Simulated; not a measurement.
Consider the substitution at a C–B bond: `C=C(O)B(C)N` + NH₃ → `C=C(N)O` + `CBN`.

Gas-phase electronic energies from the program, PBE0-D4/def2-TZVP geometries. CBS: MP2 limit from def2 TZ/QZ plus the TZ coupled-cluster correction, frozen cores. This one scheme is used for every species. One conformer a species, not always the lowest.

```csv
level,ΔE (eV)
SCS-MP2/def2-TZVPP,0.39
SCS-MP2/def2-QZVPP,0.40
```

(1) What does CCSD(T)/CBS give? (An estimate is asked.)

Largest T1 diagnostic among the species: 0.012.

## Answers

(1) The calculation gave: +0.44 eV. The listed levels differ from it by -0.05, -0.04 eV.

The D4 term adds +0.08 eV with B3LYP and +0.05 eV with PBE0; it sums over pairs of atoms, weighted by their polarisabilities, and B3LYP, whose exchange is more repulsive, gets the larger term. In def2-TZVPP, CCSD(T) changes the Hartree–Fock value by +0.26 eV (the triples alone add +0.03 eV) and MP2 changes it by +0.25 eV.

B3LYP here is the variant with VWN-RPA as its local correlation; programs differ in this.

CCSD(T)/CBS has its own doubt, a few kJ/mol and more with outer-core shells, so smaller differences from it don't rank the levels.

Wall times of runs on species here (4 to 14 atoms): PBE0-D4/def2-TZVPP single point (4 runs), 0.46 to 4.2 s each; CCSD(T)/def2-TZVPP single point (4 runs), 1.6 s to 20 min each. They ran on 2 to 4 threads of various AMD EPYC and Arm Neoverse processors (where recorded). Some hosts were shared, and the program was a development build.
